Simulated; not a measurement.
Isolated molecules relaxed with PBE0-D4/def2-TZVP; ΔE leaves out vibrations. CCSD(T)/CBS is the MP2 limit (def2-TZVPP, def2-QZVPP) plus CCSD(T) − MP2 in def2-TZVPP, frozen cores. This one scheme is used for every species. DFT in def2-TZVPP. B3LYP here is the variant with VWN-RPA as its local correlation; programs differ in this. HSE06 is defined as in plane-wave codes. Triplets are unrestricted, without spin–orbit coupling. One conformer a species, not always the lowest.

Consider the formal loss of a carbene: `CC(=S)[SiH2]O` → `[CH2]` (triplet) + `O[SiH2]C=S`.

```
             level  ΔE (kcal/mol)  difference from CCSD(T)/CBS
            PBE-D4          112.9                          3.1
           BLYP-D4          109.1                         -0.7
         r2SCAN-D4          105.9                         -3.9
            B97M-V          111.1                          1.3
           PBE0-D4          110.5                          0.7
        r2SCANh-D4          105.4                         -4.4
        r2SCAN0-D4          104.7                         -5.1
          HSE06-D4          110.6                          0.8
          BHLYP-D4          105.9                         -3.9
      CAM-B3LYP-D4          109.6                         -0.2
           ωB97X-V          112.7                          2.9
           ωB97M-V          110.7                          0.9
            B2PLYP          107.7                         -2.1
          PBE-QIDH          109.7                         -0.1
               PBE          111.0                          1.2
            revPBE          104.4                         -5.4
              BLYP          105.0                         -4.8
            r2SCAN          105.4                         -4.4
              PBE0          108.9                         -0.9
             B3LYP          105.9                         -3.9
           r2SCANh          104.9                         -4.9
           r2SCAN0          104.1                         -5.7
             BHLYP          103.5                         -6.3
         CAM-B3LYP          108.0                         -1.8
           LC-ωPBE          107.4                         -2.4
RPA@PBE/def2-TZVPP          104.5                         -5.3
       HF/def2-SVP           75.9                        -33.9
      MP2/def2-SVP          108.9                         -0.9
     CCSD/def2-SVP          103.5                         -6.3
  CCSD(T)/def2-SVP          105.9                         -3.9
     HF/def2-TZVPP           73.8                        -36.0
    MP2/def2-TZVPP          110.8                          1.0
SCS-MP2/def2-TZVPP          110.1                          0.3
   CCSD/def2-TZVPP          103.8                         -6.0
CCSD(T)/def2-TZVPP          106.8                         -3.0
     HF/def2-QZVPP           73.8                        -36.0
    MP2/def2-QZVPP          112.5                          2.7
SCS-MP2/def2-QZVPP          112.1                          2.3
      HF/CBS(def2)           73.8                        -36.0
     MP2/CBS(def2)          113.7                          3.9
       CCSD(T)/CBS          109.8                            0
```

Largest T1 diagnostic among the species: 0.015.

In def2-TZVPP, CCSD(T) changes the Hartree–Fock value by +33.1 kcal/mol (the triples alone add +3.0 kcal/mol) and MP2 changes it by +37.0 kcal/mol. The D4 term adds +3.0 kcal/mol with B3LYP and +1.6 kcal/mol with PBE0; it sums over pairs of atoms, weighted by their polarisabilities, and B3LYP, whose exchange is more repulsive, gets the larger term.

CCSD(T)/CBS has its own doubt, a few kJ/mol and more with outer-core shells, so smaller differences from it don't rank the levels.

Wall-clock times of runs on species here (3 to 11 atoms): BLYP-D4/def2-TZVPP single point (3 runs), 0.45 to 3.2 s each; CAM-B3LYP-D4/def2-TZVPP single point (3 runs), 0.51 to 4.4 s each; r2SCANh-D4/def2-TZVPP single point (3 runs), 0.81 to 7 s each; wB97X-V/def2-TZVPP single point (3 runs), 0.96 to 11 s each; wB97M-V/def2-TZVPP single point (3 runs), 1.6 to 15 s each; PBE0-D4/def2-TZVP vibrational analysis (3 runs), 1.9 s to 2.2 min each. They ran on 2 to 4 threads of various AMD EPYC, Arm Neoverse and Intel Xeon processors. The hosts were shared, so the times are rough. The program was a development build.
